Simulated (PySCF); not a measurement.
Al2H6O2, neutral, multiplicity 1. Atoms are numbered in the order given.

```xyz
10

Al     0.0000     0.0000     1.4444
Al     0.0000     0.0000    -1.4444
O      0.0000     1.1914     0.0000
H      0.0000     2.1557     0.0000
H      1.3840     0.0000     2.2187
H     -1.3840     0.0000     2.2187
O      0.0000    -1.1914     0.0000
H      0.0000    -2.1557     0.0000
H      1.3840     0.0000    -2.2187
H     -1.3840     0.0000    -2.2187
```

Geometry: TPSSh-D3(BJ)/def2-SVP. The geometry has at least one imaginary mode, so it is a saddle point at that level. The isomer is the one that the SMILES or the coordinates give; other isomers of the formula were not compared.

Computed with TPSSh-D3(BJ)/def2-SVP (PySCF).

Frequencies are harmonic and unscaled.

```json
[
 {"mode": "1", "ν (cm⁻¹)": "230i", "IR (km/mol)": "0.0", "Raman (Å⁴/amu)": "8.9", "depolarisation": "0.75", "moving atoms (share of kinetic energy)": "H 93 %"},
 {"mode": "2", "ν (cm⁻¹)": "109", "IR (km/mol)": "6.0", "Raman (Å⁴/amu)": "0.0", "depolarisation": "–", "moving atoms (share of kinetic energy)": "O 51 %, H 31 %, Al 18 %"},
 {"mode": "3", "ν (cm⁻¹)": "207", "IR (km/mol)": "193.3", "Raman (Å⁴/amu)": "0.0", "depolarisation": "–", "moving atoms (share of kinetic energy)": "H 96 %"},
 {"mode": "4", "ν (cm⁻¹)": "378", "IR (km/mol)": "0.0", "Raman (Å⁴/amu)": "3.6", "depolarisation": "0.21", "moving atoms (share of kinetic energy)": "Al 72 %, O 19 %, H 9 %"},
 {"mode": "5", "ν (cm⁻¹)": "401", "IR (km/mol)": "0.0", "Raman (Å⁴/amu)": "0.0", "depolarisation": "–", "moving atoms (share of kinetic energy)": "H 100 %"},
 {"mode": "6", "ν (cm⁻¹)": "460", "IR (km/mol)": "0.0", "Raman (Å⁴/amu)": "14.8", "depolarisation": "0.75", "moving atoms (share of kinetic energy)": "H 80 %, O 20 %"},
 {"mode": "7", "ν (cm⁻¹)": "486", "IR (km/mol)": "0.0", "Raman (Å⁴/amu)": "1.4", "depolarisation": "0.75", "moving atoms (share of kinetic energy)": "O 51 %, Al 38 %, H 11 %"},
 {"mode": "8", "ν (cm⁻¹)": "519", "IR (km/mol)": "8.8", "Raman (Å⁴/amu)": "0.0", "depolarisation": "–", "moving atoms (share of kinetic energy)": "O 50 %, H 31 %, Al 19 %"},
 {"mode": "9", "ν (cm⁻¹)": "522", "IR (km/mol)": "0.0", "Raman (Å⁴/amu)": "10.8", "depolarisation": "0.75", "moving atoms (share of kinetic energy)": "H 85 %, Al 15 %"},
 {"mode": "10", "ν (cm⁻¹)": "598", "IR (km/mol)": "144.3", "Raman (Å⁴/amu)": "0.0", "depolarisation": "–", "moving atoms (share of kinetic energy)": "O 45 %, Al 35 %, H 20 %"},
 {"mode": "11", "ν (cm⁻¹)": "600", "IR (km/mol)": "281.6", "Raman (Å⁴/amu)": "0.0", "depolarisation": "–", "moving atoms (share of kinetic energy)": "H 72 %, Al 14 %, O 14 %"},
 {"mode": "12", "ν (cm⁻¹)": "637", "IR (km/mol)": "0.0", "Raman (Å⁴/amu)": "25.3", "depolarisation": "0.75", "moving atoms (share of kinetic energy)": "H 92 %, O 8 %"},
 {"mode": "13", "ν (cm⁻¹)": "642", "IR (km/mol)": "0.0", "Raman (Å⁴/amu)": "7.0", "depolarisation": "0.09", "moving atoms (share of kinetic energy)": "O 75 %, Al 19 %"},
 {"mode": "14", "ν (cm⁻¹)": "771", "IR (km/mol)": "671.9", "Raman (Å⁴/amu)": "0.0", "depolarisation": "–", "moving atoms (share of kinetic energy)": "H 68 %, Al 22 %, O 9 %"},
 {"mode": "15", "ν (cm⁻¹)": "782", "IR (km/mol)": "377.1", "Raman (Å⁴/amu)": "0.0", "depolarisation": "–", "moving atoms (share of kinetic energy)": "H 96 %"},
 {"mode": "16", "ν (cm⁻¹)": "814", "IR (km/mol)": "0.0", "Raman (Å⁴/amu)": "26.5", "depolarisation": "0.75", "moving atoms (share of kinetic energy)": "H 93 %"},
 {"mode": "17", "ν (cm⁻¹)": "862", "IR (km/mol)": "0.0", "Raman (Å⁴/amu)": "1.1", "depolarisation": "0.75", "moving atoms (share of kinetic energy)": "H 82 %, O 17 %"},
 {"mode": "18", "ν (cm⁻¹)": "883", "IR (km/mol)": "586.6", "Raman (Å⁴/amu)": "0.0", "depolarisation": "–", "moving atoms (share of kinetic energy)": "H 79 %, O 17 %"},
 {"mode": "19", "ν (cm⁻¹)": "1944", "IR (km/mol)": "0.0", "Raman (Å⁴/amu)": "79.3", "depolarisation": "0.75", "moving atoms (share of kinetic energy)": "H 95 %"},
 {"mode": "20", "ν (cm⁻¹)": "1946", "IR (km/mol)": "267.6", "Raman (Å⁴/amu)": "0.0", "depolarisation": "–", "moving atoms (share of kinetic energy)": "H 99 %"},
 {"mode": "21", "ν (cm⁻¹)": "1948", "IR (km/mol)": "654.6", "Raman (Å⁴/amu)": "0.0", "depolarisation": "–", "moving atoms (share of kinetic energy)": "H 95 %"},
 {"mode": "22", "ν (cm⁻¹)": "1957", "IR (km/mol)": "0.0", "Raman (Å⁴/amu)": "430.4", "depolarisation": "0.08", "moving atoms (share of kinetic energy)": "H 98 %"},
 {"mode": "23", "ν (cm⁻¹)": "3889", "IR (km/mol)": "0.0", "Raman (Å⁴/amu)": "160.6", "depolarisation": "0.23", "moving atoms (share of kinetic energy)": "H 94 %"},
 {"mode": "24", "ν (cm⁻¹)": "3892", "IR (km/mol)": "312.4", "Raman (Å⁴/amu)": "0.0", "depolarisation": "–", "moving atoms (share of kinetic energy)": "H 94 %"}
]
```
